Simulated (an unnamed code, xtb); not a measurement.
One start relaxed at several levels (xtb for GFN2-xTB, else the unnamed code in def2-TZVPD; the unnamed code runs restricted): [SeO2Cl]−, start shape: T-shaped, trans O/O.

```xyz
4

Se     0.0281    -0.3921     0.3599
O      0.5249     0.6609     1.4683
O     -0.4686    -1.4451    -0.7484
Cl    -0.0844     1.1763    -1.0797
```
Charge -1, spin multiplicity 1.

Bonds are judged by distance (1.2 times the sum of covalent radii, 1.32 for bridging hydrogen, 1.5 where pieces are held stiffly; atoms across a flat four-ring of two O, N, S or halogen bridges, and doubly bridged s-block atoms, are not joined).

| level | first stationary point | lowering from it (kcal/mol) | final structure | point group | Cl–Se bonds (Å) | O–Se bonds (Å) | lowest mode (cm⁻¹) | rough cost (core-s, shared machine) |
|---|---|---|---|---|---|---|---|---|
| GFN2-xTB | minimum | 0.0 | same bonds, pyramidal, angles summing to 310° | Cs | 2.293 | 1.607 | 220 | - |
| PBE-D3(BJ) | minimum | 0.0 | ___ | Cs | ___ | ___ | ___ | 100 |

Estimate the withheld PBE-D3(BJ) entries.


- PBE-D3(BJ), final structure: same bonds, pyramidal, angles summing to 318°
- PBE-D3(BJ), Cl–Se bonds (Å): 2.530
- PBE-D3(BJ), O–Se bonds (Å): 1.654
- PBE-D3(BJ), lowest mode (cm⁻¹): 154

The run left the plane of its flat start without a push: numerical noise or an electronic solution of lower symmetry broke it.
